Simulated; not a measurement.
Reactions of `C=N[SiH](N)[SiH3]`.

Isolated molecules relaxed with PBE0-D4/def2-TZVP; ΔE leaves out vibrations. CBS: MP2 limit from def2 TZ/QZ plus the TZ coupled-cluster correction, frozen cores. This one scheme is used for every species. DFT in def2-TZVPP. B3LYP here is the variant with VWN-RPA as its local correlation; programs differ in this. One conformer a species, not always the lowest.

```json
{"reaction": "`C=N[SiH](N)[SiH3]` → `N=C[SiH2][SiH2]N`", "CCSD(T)/CBS(def2) (kJ/mol)": "49"}
{"reaction": "`C=N[SiH](N)[SiH3]` + CH₃NH₂ → `CN[SiH](N)[SiH3]` + `C=N`", "CCSD(T)/CBS(def2) (kJ/mol)": "?"}
{"reaction": "`C=N[SiH](N)[SiH3]` + HCl → `C=N[SiH](N)Cl` + SiH₄", "CCSD(T)/CBS(def2) (kJ/mol)": "-122"}
{"reaction": "`C=N[SiH](N)[SiH3]` + H₂ → `C=N[SiH2]N` + SiH₄", "CCSD(T)/CBS(def2) (kJ/mol)": "-25"}
```

Fill in the missing values. (Estimate.)

Computed: `C=N[SiH](N)[SiH3]` + CH₃NH₂ → `CN[SiH](N)[SiH3]` + `C=N`: -13.6 kJ/mol.

Largest T1 diagnostic: 0.013, for `C=N[SiH](N)[SiH3]`.

Wall-clock times of runs on species here: PBE0-D4/def2-TZVP relaxation (10 runs), 0.15 to 68 s each. They ran on 2 to 4 threads of various AMD EPYC, Arm Neoverse and Intel Xeon processors (where recorded), plus one NVIDIA H100 GPU for one of the runs. Some shared hosts and GPUs; development build.
